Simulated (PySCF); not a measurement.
PySCF 2.14 output of an unrestricted r2SCAN0 calculation on a single atom or ion in x2c-QZVPPall (16s10p9d6f1g, 142 functions), with scalar relativity by spin-free X2C-1e:

```
SCF conv_tol = 1e-09
number electrons alpha = 43  beta = 42
    M. Bursch, H. Neugebauer, S. Ehlert, and S. Grimme.,  J. Chem. Phys. 156, 134105 (2022)
cycle= 1 E= -22873.5718562796  delta_E= -0.0202  |g|= 0.101  |ddm|= 0.559
cycle= 2 E= -22873.5722127273  delta_E= -0.000356  |g|= 0.0698  |ddm|= 0.155
cycle= 3 E= -22873.5723436459  delta_E= -0.000131  |g|= 0.00567  |ddm|= 0.0511
cycle= 4 E= -22873.5723493817  delta_E= -5.74e-06  |g|= 0.00284  |ddm|= 0.0116
cycle= 5 E= -22873.5723508747  delta_E= -1.49e-06  |g|= 0.000362  |ddm|= 0.00386
cycle= 6 E= -22873.5723509681  delta_E= -9.34e-08  |g|= 4.1e-05  |ddm|= 0.0009
cycle= 7 E= -22873.5723509697  delta_E= -1.54e-09  |g|= 5.86e-06  |ddm|= 0.00015
cycle= 8 E= -22873.5723509697  delta_E= -5.09e-11  |g|= 1.07e-06  |ddm|= 3.58e-05
converged SCF energy = -22873.5723509697  <S^2> = 0.75554806  2S+1 = 2.0055404
```

The run itself started from symmetry-adapted Hartree-Fock orbitals and held the occupation by maximum overlap, on a logarithmic radial grid, so the iterations belong to that start.

Q: Which element, charge and spin multiplicity is this?

A: At (astatine, neutral), multiplicity 2; the state was [Xe] 4f14 5d10 6s2 6p5, 2P determinant.

Spin-orbit coupling, absent here, splits the open shell strongly.
